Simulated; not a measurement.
The structure below was handed to an optimiser as a first guess. Ethylmethylamine (intended: SMILES CCNC), all coordinates scaled by 0.88.

```xyz
13

C     -1.6272    -0.0197     0.2139
C     -0.3951    -0.3949    -0.1535
N      0.4440     0.5401     0.0792
C      1.6382     0.2255    -0.2293
H     -1.8716     0.7841    -0.2430
H     -2.2595    -0.7047     0.0018
H     -1.6607     0.1456     1.1569
H     -0.1559    -1.2236     0.2982
H     -0.3759    -0.5657    -1.1019
H      0.4056     0.7601     0.9462
H      2.2206     0.9548    -0.0128
H      1.6798     0.0716    -1.1757
H      1.9576    -0.5733     0.2199
```
Charge 0, spin multiplicity 1.

Task: Does this structure survive relaxation with B3LYP (VWN5)-D3(BJ)/def2-TZVP, restricted, and what comes out?

Result: After 10 energy evaluations the energy has fallen by 5.96 eV and the intended bonds are there. The end point (C1): minimum.

Final geometry:
Bond lengths (Å): C1–C2 1.521, C1–H5 1.091, C1–H6 1.092, C1–H7 1.094, C2–N3 1.456, C2–H8 1.105, C2–H9 1.095, N3–C4 1.454, N3–H10 1.014, C4–H11 1.091, C4–H12 1.093, C4–H13 1.103; angles (°): C2–C1–H5 110.6, C2–C1–H6 110.9, C2–C1–H7 111.0, H5–C1–H6 108.7, H5–C1–H7 108.0, H6–C1–H7 107.6, C1–C2–N3 111.2, C1–C2–H8 109.7, C1–C2–H9 109.7, N3–C2–H8 112.2, N3–C2–H9 107.6, H8–C2–H9 106.2, C2–N3–C4 113.4, C2–N3–H10 109.4, C4–N3–H10 109.9, N3–C4–H11 109.8, N3–C4–H12 109.4, N3–C4–H13 113.9, H11–C4–H12 107.7, H11–C4–H13 108.3, H12–C4–H13 107.5.

Bonds are judged by distance (1.2 times the sum of covalent radii, 1.32 for bridging hydrogen, 1.5 where pieces are held stiffly; atoms across a flat four-ring of two O, N, S or halogen bridges, and doubly bridged s-block atoms, are not joined).
